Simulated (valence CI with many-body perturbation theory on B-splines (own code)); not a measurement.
# Lv XLIV: fill in the table

Calculated by relativistic CI+MBPT: five valence electrons over a frozen Dirac-Fock core [Xe] 4f14, radial functions for each j: 7 s, 7 p, 8 d, 6 f, 4 g, 1 h, with the one-electron correlation potential Σ1, the two-electron term Σ2, the three-electron term Σ3, Breit, model QED; selected CI, second order for the rest (own B-spline code, finite nucleus).

No measured spectrum was set against this ion. As an estimate, large intervals hold to a few tenths of a per cent, small ones and those within an open d or f shell to about a per cent. The list stops below the first excitations out of the core. Only levels of the ground parity were solved; by the run's estimate the other parity begins above the list, which can be wrong where configurations are misplaced. The start configuration was taken from a lighter ion of the sequence.

```tsv
Level	E (cm⁻¹)
(5d3/2^4 5d5/2) J=5/2	0
(5d3/2^3 5d5/2^2) J=5/2 [a]	?
(5d3/2^3 5d5/2^2) J=7/2 [a]	389560
(5d3/2^3 5d5/2^2) J=3/2 [a]	394200
(5d3/2^3 5d5/2^2) J=11/2	?
(5d3/2^3 5d5/2^2) J=9/2	410420
(5d3/2^3 5d5/2^2) J=5/2 [b]	420380
(5d3/2^3 5d5/2^2) J=7/2 [b]	?
(5d3/2^3 5d5/2^2) J=1/2	?
(5d3/2^3 5d5/2^2) J=3/2 [b]	482610
(5d3/2^2 5d5/2^3) J=5/2 [a]	743900
(5d3/2^2 5d5/2^3) J=7/2 [a]	769900
(5d3/2^2 5d5/2^3) J=11/2	775130
(5d3/2^2 5d5/2^3) J=9/2 [a]	778480
(5d3/2^2 5d5/2^3) J=1/2 [a]	788110
(5d3/2^2 5d5/2^3) J=13/2	792750
(5d3/2^2 5d5/2^3) J=3/2 [a]	?
(5d3/2^2 5d5/2^3) J=5/2 [b]	?
(5d3/2^2 5d5/2^3) J=9/2 [b]	814810
(5d3/2^2 5d5/2^3) J=7/2 [b]	819760
```

Levels are named by their leading jj configuration (3d3/2^4 stands for four electrons in 3d with j = 3/2), which in mixed levels can hold well under half, so a name can repeat and another be missing. Letters in brackets count levels of one name in rising energy.

**Question.** The levels stand in rising order. What does the calculation give for the missing energies?

**Answer.** (5d3/2^3 5d5/2^2) J=5/2 [a] 358140; (5d3/2^3 5d5/2^2) J=11/2 397730; (5d3/2^3 5d5/2^2) J=7/2 [b] 431360; (5d3/2^3 5d5/2^2) J=1/2 432720; (5d3/2^2 5d5/2^3) J=3/2 [a] 794900; (5d3/2^2 5d5/2^3) J=5/2 [b] 796700.

Run time: the calculation behind this took 4.8 min (wall time) on one thread of Arm Neoverse V1. The host was shared, so the time is rough.
